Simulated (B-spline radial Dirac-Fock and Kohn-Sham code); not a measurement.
Cm⁺: non-radiative channels of the 4s vacancy

System: curium as Cm⁺, [Rn] 5f6 6d1 7s2 (not the ground configuration).

The run's input, task.json:

```json
{"items": [{
  "Z": 96,
  "q": 1,
  "cfg": [[1, 0, 2], [2, 0, 2], [2, 1, 6], [3, 0, 2], [3, 1, 6], [3, 2, 10], [4, 0, 2], [4, 1, 6], [4, 2, 10], [4, 3, 14], [5, 0, 2], [5, 1, 6], [5, 2, 10], [5, 3, 6], [6, 0, 2], [6, 1, 6], [6, 2, 1], [7, 0, 2]],
  "A": 247,
  "rrms": 5.8153,
  "do": ["binding", "quiet", "decay"],
  "holes": ["K", "L1", "L2", "L3", "M1", "M2", "M3", "M4", "M5", "N1", "N2", "N3", "N4", "N5", "N6", "N7"]
}]}
```

Command: `python xray_run.py task.json out`

The computed values come from a radial B-spline solver: independent-particle radiative and Coulomb Auger rates from relativistic LDA hole-state orbitals, with Dirac-Fock energies. Kinetic energies are configuration averages from the vacuum level; the two-hole energies are estimated from single-hole states.

| transition | kinetic energy (eV) | width (meV) | share (%) |
| --- | --- | --- | --- |
| N1-N2O4 | 9.75 | 1360 | 9.0 |
| N1-N2O5 | 20.92 | 2180 | 14.3 |
| N1-N3O1 | 39.93 | 800 | 5.3 |
| N1-N3O2 | 115.5 | 996 | 6.6 |
| N1-N2O6 | 142.3 | 390 | 2.6 |
| N1-N2O7 | 143.8 | 429 | 2.8 |
| N1-N3O3 | 190.8 | 814 | 5.4 |
| N1-N3O4 | 305.0 | 696 | 4.6 |
| N1-N3O5 | 316.7 | 866 | 5.7 |
| N1-N4O1 | 328.8 | 338 | 2.2 |
| N1-N5O1 | 382.5 | 467 | 3.1 |
| N1-N6N7 | 665.1 | 327 | 2.2 |
| N1-N7N7 | 680.3 | 290 | 1.9 |
| N1-N6O1 | 764.8 | 402 | 2.6 |
| N1-N7O1 | 778.8 | 520 | 3.4 |
| N1-N7O3 | 929.5 | 277 | 1.8 |

Coster-Kronig rates are the weakest part of this model and often come out 1.5 to 2.5 times too large. Channels within a few eV of threshold rest on estimated energies and may be closed in reality. The listed channels hold 73 % of the non-radiative rate. Summed by principal shells, of 15.2 eV in all: NNO 78.7 %, NNP 9.8 %, NNN 7.4 %, NOO 2.8 %, NNQ 0.6 %, NOP 0.6 %.
